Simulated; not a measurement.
The neodymium ion Nd+, configuration [Xe] 4f4 5d1 (not the ground configuration).

Method: Dirac Kohn-Sham, OLYP, spin-unpolarised, spherical densities, finite nucleus; open shells are shared between the two j in proportion to 2j + 1; Fermi nuclear charge, rms radius 4.9123 fm; computed with a radial shooting solver on a logarithmic mesh with Libxc functionals.

Energy parts (eV):
| part | energy |
|---|---|
| total | -262118.22 |
| kinetic | 282638.79 |
| electron-nucleus | -640151.61 |
| Hartree | 101565.50 |
| exchange-correlation | -6170.91 |

Orbitals (lengths in bohr, moments of r in powers of bohr):
orbital     occ.  eigenvalue (eV)   <1/r>  small-component weight
1s1/2          2        -43358.01   66.03                4.95e-02
2s1/2          2        -7018.425   15.63                1.08e-02
2p1/2          2        -6641.059   15.61                1.09e-02
2p3/2          4        -6121.122   14.03                1.02e-02
3s1/2          2        -1526.676   5.666                3.36e-03
3p1/2          2        -1365.482   5.581                3.30e-03
3p3/2          4        -1261.580   5.184                3.11e-03
3d3/2          4        -981.0659   5.056                2.99e-03
3d5/2          6        -958.5658   4.955                2.93e-03
4s1/2          2        -306.9688   2.354                1.05e-03
4p1/2          2        -246.0773   2.249                9.76e-04
4p3/2          4        -223.5181   2.117                9.10e-04
4d3/2          4        -123.4339   1.898                7.58e-04
4d5/2          6        -119.4386   1.865                7.40e-04
4f5/2    1.71429          -6.2624   1.258                3.74e-04
4f7/2    2.28571          -5.8536   1.241                3.66e-04
5s1/2          2         -44.5713  0.9000                2.19e-04
5p1/2          2         -28.4149  0.7882                1.71e-04
5p3/2          4         -25.4091  0.7412                1.55e-04
5d3/2        0.4          -6.0600  0.4355                5.43e-05
5d5/2        0.6          -5.8737  0.4236                5.14e-05
6s1/2          0          -7.2408  0.2931                2.59e-05
6p1/2          0          -4.8758  0.2279                1.53e-05
6p3/2          0          -4.6633  0.2181                1.42e-05

The highest occupied level is 4f7/2 at -5.854 eV. The configuration is held as typed, so some empty levels lie below it. The electron density at the nucleus is 4.536e+05 e/bohr^3. The density falls to 0.001 e/bohr^3 at r = 4.15 bohr.

Time and hardware: the run behind this took 0.18 s (wall time) on one thread (processor not recorded).
